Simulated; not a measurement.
`S[SiH2]BCl` + `FC1(CCl)O[SiH2]1` → `S[SiH2]BCCl` + `FC1(Cl)O[SiH2]1`  (redistribution)

Calculated with an electronic-structure code (gas phase, PBE0-D4/def2-TZVP geometries, no zero-point term in ΔE). CBS: MP2 limit from def2 TZ/QZ plus the TZ coupled-cluster correction, frozen cores. DFT in def2-TZVPP. B3LYP here is the variant with VWN-RPA as its local correlation; programs differ in this. One conformer a species, not always the lowest. Close contacts that the SMILES don't draw, and that count in the energies: Cl···B 2.14 Å in `S[SiH2]BCCl`.

```json
{"level": "PBE-D4", "ΔE (kcal/mol)": "22.4", "difference from CCSD(T)/CBS": "-3.5"}
{"level": "r2SCAN-D4", "ΔE (kcal/mol)": "24.6", "difference from CCSD(T)/CBS": "-1.3"}
{"level": "PBE0-D4", "ΔE (kcal/mol)": "24.0", "difference from CCSD(T)/CBS": "-1.9"}
{"level": "ωB97X-V", "ΔE (kcal/mol)": "25.7", "difference from CCSD(T)/CBS": "-0.2"}
{"level": "ωB97M-V", "ΔE (kcal/mol)": "24.5", "difference from CCSD(T)/CBS": "-1.4"}
{"level": "B2PLYP", "ΔE (kcal/mol)": "26.6", "difference from CCSD(T)/CBS": "0.7"}
{"level": "PBE", "ΔE (kcal/mol)": "23.1", "difference from CCSD(T)/CBS": "-2.8"}
{"level": "r2SCAN", "ΔE (kcal/mol)": "24.7", "difference from CCSD(T)/CBS": "-1.2"}
{"level": "B3LYP", "ΔE (kcal/mol)": "26.9", "difference from CCSD(T)/CBS": "1.0"}
{"level": "MP2/def2-TZVPP", "ΔE (kcal/mol)": "25.4", "difference from CCSD(T)/CBS": "-0.5"}
{"level": "CCSD/def2-TZVPP", "ΔE (kcal/mol)": "27.7", "difference from CCSD(T)/CBS": "1.8"}
{"level": "CCSD(T)/def2-TZVPP", "ΔE (kcal/mol)": "26.3", "difference from CCSD(T)/CBS": "0.4"}
{"level": "HF/def2-QZVPP", "ΔE (kcal/mol)": "33.1", "difference from CCSD(T)/CBS": "7.2"}
{"level": "MP2/def2-QZVPP", "ΔE (kcal/mol)": "25.2", "difference from CCSD(T)/CBS": "-0.7"}
{"level": "SCS-MP2/def2-QZVPP", "ΔE (kcal/mol)": "26.6", "difference from CCSD(T)/CBS": "0.7"}
{"level": "MP2/CBS(def2)", "ΔE (kcal/mol)": "25.0", "difference from CCSD(T)/CBS": "-0.9"}
{"level": "CCSD(T)/CBS", "ΔE (kcal/mol)": "25.9", "difference from CCSD(T)/CBS": "0"}
```

Largest T1 diagnostic among the species: 0.014.

In def2-TZVPP, CCSD(T) changes the Hartree–Fock value by −6.8 kcal/mol (the triples alone add −1.4 kcal/mol) and MP2 changes it by −7.7 kcal/mol. The D4 term adds −1.1 kcal/mol with B3LYP and −0.6 kcal/mol with PBE0; it sums over pairs of atoms, weighted by their polarisabilities, and B3LYP, whose exchange is more repulsive, gets the larger term. From PBE to PBE0 (25 % exact exchange), in def2-TZVPP and without D4, ΔE moves by +1.4 kcal/mol.

CCSD(T)/CBS has its own doubt, a few kJ/mol and more with outer-core shells, so smaller differences from it don't rank the levels.

Wall-clock times of runs on species here (7 to 11 atoms): PBE-D4/def2-TZVPP single point (4 runs), 2.3 to 3.4 s each; r2SCAN-D4/def2-TZVPP single point (4 runs), 4.4 to 7 s each; wB97X-V/def2-TZVPP single point (4 runs), 7 to 11 s each; wB97M-V/def2-TZVPP single point (4 runs), 11 to 16 s each; PBE0-D4/def2-TZVP relaxation (4 runs), 35 to 45 s each; CCSD(T)/def2-TZVPP single point (4 runs), 52 s to 4.3 min each. They ran on 2 to 4 threads of various AMD EPYC and Arm Neoverse processors. The hosts were shared, and the program was a development build.
